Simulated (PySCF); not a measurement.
## Finite-field polarisability of Al- (aluminium, charge -1)

[Ne] 3s2 3p2, high-spin 3P determinant. Calculation: PySCF 2.14, in dyall-acv3z (19s12p6d4f, 113 functions); no relativity, point nucleus. Frozen: [Ne]. Energy changes in a uniform field (μhartree):

```tsv
axis	F (au)	HF	MP2	CCSD	CCSD(T)
x	0.0011	-94.646	-83.822	-91.144	-91.659
x	0.0022	-378.591	-335.582	-364.591	-366.633
y	0.00069	-101.590	-89.833	-95.195	-95.629
y	0.00138	-411.471	-358.592	-382.632	-383.928
```

By symmetry the remaining axis equals y.

Question: Derive α along x at CCSD(T) from the two fields.

Answer: With ΔE = −αF²/2 − γF⁴/24, α = −(16 ΔE(F) − ΔE(2F))/(6F²) = 151.5 bohr³.

Question: And the mean polarisability at each level?

Answer: The components xx, yy, zz at CCSD(T) are 151.5, 401.2, 401.2, the third axis being equal by symmetry to one of the two computed. Means: HF 335.5, MP2 297.9, CCSD 316.4, CCSD(T) 318.0 bohr³.

The polarisability of an anion needs two sets of diffuse s and p functions; this basis lacks them, so these values show the method and not the converged property.

The PySCF run behind this needed 3.1 min of wall time on one thread of Arm Neoverse V1. The host was shared with other jobs. Work shared with other runs, such as the integrals, isn't counted.
